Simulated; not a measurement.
FH₄N₂OV (`[NH]=[V]([NH2])([OH])[F]`). The species carries charge 0 and has multiplicity 1.

```tsv
atom	x (Å)	y (Å)	z (Å)
N1	0.020	-0.074	1.539
V2	0.003	0.466	0.027
N3	-0.923	-0.803	-0.886
O4	1.646	0.611	-0.611
F5	-0.792	2.019	-0.098
H6	-0.053	-0.192	2.541
H7	-0.980	-0.766	-1.895
H8	-1.346	-1.634	-0.509
H9	2.427	0.373	-0.108
```

What are the harmonic wavenumbers in cm⁻¹ at PBE0-D4/def2-TZVP (finite differences of forces, unscaled)? (Best estimate.)

The calculation gave: 210, 222, 238, 253, 267, 372, 385, 401, 456, 512, 656, 660, 712, 783, 814, 1103, 1532, 3565, 3623, 3698, 3913.

Is this a minimum?

Yes, all 21 modes are real.

Give the ideal-gas thermochemistry at 298.15 K and 1 bar (rigid rotor, harmonic oscillator; point group C1, symmetry number 1).

Zero-point energy 145.8 kJ/mol; H(298) − E = 167.6 kJ/mol; entropy 342.0 J/(mol·K), of which translation 168.4, rotation 110.5, vibration 63.1; G(298) − E = 65.6 kJ/mol.

Rotational constants (cm⁻¹)?

0.1235, 0.1204, 0.1086.

Wall-clock times of runs on this molecule (9 atoms): PBE0-D4/def2-TZVP relaxation, 27 s; PBE0-D4/def2-TZVP vibrational analysis, 2.4 min. They ran on 4 threads (processor not recorded). The program was a development build.
